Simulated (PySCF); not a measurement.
SMILES [CH3][Al]([CH3])[NH][Al]([OH])[OH] (C2H9Al2NO2), singlet (GFN2-xTB optimised geometry):

```
16

Al     1.026     0.319    -0.001
C      2.835    -0.521    -0.005
C      0.649     2.276     0.001
N     -0.369    -0.822     0.000
Al    -2.176    -0.822     0.000
O     -2.885    -2.314     0.000
O     -3.095     0.558     0.000
H      2.989    -1.167    -0.875
H      3.002    -1.148     0.876
H      3.631     0.228    -0.019
H      0.076     2.570     0.887
H      0.041     2.563    -0.863
H      1.551     2.894    -0.019
H     -0.078    -1.798     0.001
H     -3.631    -2.894    -0.001
H     -3.063     1.503     0.000
```

Computed with PBE0/def2-TZVP in PySCF.

What are the frontier orbital energies and the dipole moment?

HOMO-2 -8.48 eV, HOMO-1 -7.54 eV, HOMO -7.30 eV, LUMO -0.24 eV, LUMO+1 0.05 eV; dipole moment 0.28 D.

On the same geometry PySCF with PBE/def2-TZVP gives HOMO-2 -7.07 eV, HOMO-1 -6.28 eV, HOMO -5.98 eV, LUMO -1.04 eV, LUMO+1 -0.73 eV; dipole moment 0.28 D.

Meta-Löwdin charges at PBE0/def2-TZVP: Al1 0.86, C2 -0.66, C3 -0.66, N4 -0.84, Al5 1.18, O6 -0.80, O7 -0.80, H8 0.13, H9 0.13, H10 0.12, H11 0.13, H12 0.13, H13 0.13, H14 0.24, H15 0.36, H16 0.36.
